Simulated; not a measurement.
C7H14O can be A, `CCCCC(=O)CC`, or B, `CCCCCCC=O`.

Program: an electronic-structure code. Geometries: PBE0-D4/def2-TZVP. ΔE: electronic, gas phase. CCSD(T)/CBS is the MP2 limit (def2-TZVPP, def2-QZVPP) plus CCSD(T) − MP2 in def2-TZVPP, frozen cores. DFT in def2-TZVPP. B3LYP here is the variant with VWN-RPA as its local correlation; programs differ in this. One conformer a species, not always the lowest.

Problem. Which is lower in electronic energy at CCSD(T)/CBS, and by how much? (Best estimate.)

Solution. Computed: A, by 25.8 kJ/mol.

Problem. Give E(B) − E(A) in kJ/mol with B2PLYP, B3LYP-D4, r2SCAN-D4, LDA (SPW92), MP2/def2-TZVPP, PBE0-D4, CCSD(T)/def2-SVP. (Best estimate.)

Solution. The program gave: B2PLYP 26.2, B3LYP-D4 28.0, r2SCAN-D4 29.1, LDA (SPW92) 27.9, MP2/def2-TZVPP 25.6, PBE0-D4 27.3, CCSD(T)/def2-SVP 23.2. None reverses the order clearly.

Largest T1 diagnostic: 0.011.

Leaving LDA and LC-ωPBE aside and taking each functional with its dispersion term where it has one, the values spread over 2.9 kJ/mol, from B2PLYP to r2SCAN-D4.

Wall times of runs on species here (22 atoms): CCSD(T)/def2-SVP single point (2 runs), 2.6 to 2.8 s each; CCSD(T)/def2-TZVPP single point (2 runs), 32 to 36 s each. They ran on one NVIDIA H100 GPU, with 2 threads of AMD EPYC 7R13. The hosts and some GPUs were shared, so the times are rough. The program was a development build.
